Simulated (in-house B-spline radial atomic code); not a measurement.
Ionisation energies with and without relativity, with size and susceptibility from the Dirac run. Dirac energy differences include first-order Breit, QED and recoil terms. NIST's values go from ground level to ground level; the uncertainty of those that are theory runs from under 0.1 % in few-electron ions to several per cent in heavy many-electron ones. Computed with a radial B-spline atomic code at the basis-set limit: non-relativistic Hartree-Fock and Dirac-Hartree-Fock, averages of the configuration (point nuclei without relativity, finite nuclei with it).

For ions that NIST doesn't list, the configuration is carried over from the isoelectronic series.

```tsv
ion	configuration	configuration after	ionisation non-relativistic (eV)	ionisation Dirac Breit and QED (eV)	tabulated value (eV)	radius at density 0.001 (bohr)	diamagnetic susceptibility (10⁻⁶ cm³/mol)
H	1s1	bare	13.606	13.598	13.59844	2.881	-2.3759
Ge	[Ar] 3d10 4s2 4p2	[Ar] 3d10 4s2 4p1	6.908	6.875	7.899435	4.504	-33.075
Ru	[Kr] 4d7 5s1	[Kr] 4d7	5.601	5.933	7.3605	4.512	-42.904
Am	[Rn] 5f7 7s2	[Rn] 5f7 7s1	4.245	4.997	5.97381	5.292	-80.148
Og	[Rn] 5f14 6d10 7s2 7p6	[Rn] 5f14 6d10 7s2 7p5	10.155	11.470	-	4.864	-78.268
```

Cost: 18 timed runs behind this took 0.01 to 3.4 s of wall time each (median 0.19 s), on one thread (processor not recorded).
